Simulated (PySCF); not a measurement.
# Substituent chemical shifts

Parent skeleton `[CH3:1][C:2](=[CH:3][SiH3:4])[CH:5]([Cl:6])[Cl:7]`; one hydrogen on atom 3 is replaced by X. Hydrogens on one atom are averaged.

Computational details: geometry from GFN2-xTB, PBE0/pcSseg-1 with gauge-including orbitals, in PySCF 2.14 (averaged over atoms made equivalent by symmetry, fast rotation or ring inversion, non-relativistic Hamiltonian, gas phase, one conformer).

δ = σ(ref) − σ, references computed at the same level: 13C (σ = 186.93 ppm) and 29Si (σ = 349.16 ppm) and 1H (σ = 31.72 ppm) against TMS; HCl for 35Cl (σ = 949.78 ppm).

Parent (X = H): C1 22.3, C2 165.2, C3 123.4, Si4 -90.8, C5 87.9, Cl6/Cl7 283.8, H(C1) 2.34, H(Si4) 4.18, H(C5) 6.37 ppm. Effects are Δδ = δ(X) − δ(H), positive for deshielding.

**Question.** Order these by the shift of C5, most shielded first.
A. X = F
B. X = propynyl
C. X = C(S)CH3

**Answer.** A (-7.2 ppm), C (-3.4 ppm), B (+1.6 ppm).

**Question.** Order these by the shift of C1, most shielded first.
A. X = C(S)CH3
B. X = CH2OH
C. X = CHCl2
D. X = F

**Answer.** D (-8.9 ppm), A (-3.4 ppm), C (-0.1 ppm), B (+3.7 ppm).

**Question.** Order these by the shift of Si4, most shielded first.
A. X = F
B. X = propynyl
C. X = CH2OH
D. X = CH2SiH3

**Answer.** C (+1.8 ppm), A (+10.3 ppm), B (+14.6 ppm), D (+18.8 ppm).

Time and hardware: 9 timed runs behind this (PBE0/pcSseg-1 NMR shielding; inputs of 15 to 21 atoms) took 50 s to 2.4 min of wall time each (median 1.7 min), on one thread of Arm Neoverse N1. The hosts were shared, so the times are rough.
